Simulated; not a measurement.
Basis-set series for CH3GeNO, SMILES `O=C=[N][GeH3]`. The species carries charge 0 and has multiplicity 1. The structure was optimised at the PBE0-D4/def2-TZVP level.

| functional | basis | functions | energy (Eh) | HOMO (eV) | LUMO (eV) |
| --- | --- | --- | --- | --- | --- |
| PBE0-D4 | def2-SVP | 89 | -2246.06924 | -8.30 | 0.26 |
| PBE0-D4 | def2-TZVPP | 183 | -2246.52741 | -8.41 | 0.01 |
| ωB97M-V | def2-SVP | 89 | -2246.34141 | -10.49 | 2.21 |
| ωB97M-V | def2-TZVPP | 183 | -2246.80484 | -10.64 | 1.80 |

**Question.** Give the rows for def2-QZVPP. (Best estimate.)

**Answer.** The program gave:
```tsv
functional	basis	functions	energy (Eh)	HOMO (eV)	LUMO (eV)
PBE0-D4	def2-QZVPP	350	-2246.58152	-8.43	-0.24
ωB97M-V	def2-QZVPP	350	-2246.85722	-10.66	1.21
```

Positive LUMOs are unbound and depend on the basis. Scalar relativity is left out up to krypton.

Wall-clock times of runs on this molecule (7 atoms): PBE0-D4/def2-SVP single point, 1.2 s; PBE0-D4/def2-TZVP vibrational analysis, 85 s. They ran on 2 threads of AMD EPYC 7R13. The hosts were shared, and the program was a development build.
